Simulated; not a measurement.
All-electron atom: No3+ in [Rn] 5f12 7s1 (not the ground configuration).

Calculated with a radial shooting solver on a logarithmic mesh with Libxc functionals: Dirac Kohn-Sham, PBE, spin-unpolarised, spherical densities, point nucleus; open shells are shared between the two j in proportion to 2j + 1.

Energy parts (hartree):
total: -36809.7975
kinetic: 48536.0500
electron-nucleus: -98137.6909
Hartree: 13374.5179
exchange-correlation: -582.6745

Orbitals (lengths in bohr, moments of r in powers of bohr; r(90%) holds 90 % of the orbital's charge):
orbital,occ.,eigenvalue (hartree),r(90%),<r^4>,<r^2>,small-component weight
1s1/2,2,-5513.824,0.0217,1.095e-07,0.0001916,1.64e-01
2s1/2,2,-1073.678,0.0763,0.00001404,0.002774,3.95e-02
2p1/2,2,-1037.801,0.0654,7.769e-06,0.001864,3.96e-02
2p3/2,4,-798.9406,0.0810,0.00001799,0.003020,3.18e-02
3s1/2,2,-280.5188,0.185,0.0005001,0.01808,1.37e-02
3p1/2,2,-264.3875,0.178,0.0004166,0.01608,1.37e-02
3p3/2,4,-207.8655,0.207,0.0007651,0.02210,1.14e-02
3d3/2,4,-183.7569,0.184,0.0004710,0.01636,1.13e-02
3d5/2,6,-173.1020,0.191,0.0005552,0.01792,1.07e-02
4s1/2,2,-76.53542,0.386,0.009671,0.08222,5.18e-03
4p1/2,2,-69.08811,0.387,0.009615,0.08104,5.07e-03
4p3/2,4,-53.60601,0.441,0.01641,0.1064,4.18e-03
4d3/2,4,-42.23144,0.442,0.01623,0.1031,3.96e-03
4d5/2,6,-39.52378,0.457,0.01863,0.1107,3.76e-03
4f5/2,6,-24.53689,0.448,0.01689,0.09900,3.42e-03
4f7/2,8,-23.77575,0.455,0.01803,0.1025,3.34e-03
5s1/2,2,-18.80037,0.768,0.1542,0.3325,1.83e-03
5p1/2,2,-15.70487,0.796,0.1770,0.3533,1.72e-03
5p3/2,4,-11.62033,0.913,0.3058,0.4640,1.38e-03
5d3/2,4,-7.18133,1.01,0.4573,0.5534,1.15e-03
5d5/2,6,-6.58036,1.05,0.5347,0.5977,1.08e-03
5f5/2,5.14286,-1.64982,1.51,2.394,1.117,6.32e-04
5f7/2,6.85714,-1.55507,1.56,2.719,1.184,6.03e-04
6s1/2,2,-3.68068,1.67,3.454,1.556,4.62e-04
6p1/2,2,-2.72390,1.86,5.241,1.891,3.79e-04
6p3/2,4,-2.03632,2.22,10.46,2.664,2.67e-04
7s1/2,1,-1.00310,3.92,102.8,8.544,8.78e-05

The highest occupied level is 7s1/2 at -27.296 eV. The density falls to 0.001 e/bohr^3 at r = 3.87 bohr. Summed over all electrons, <r^2> = 52.58 bohr^2, which gives a Langevin (diamagnetic) susceptibility term of -41.6 x 10^-6 cm^3/mol.

The run behind this took 0.29 s of wall time on one thread (processor not recorded).
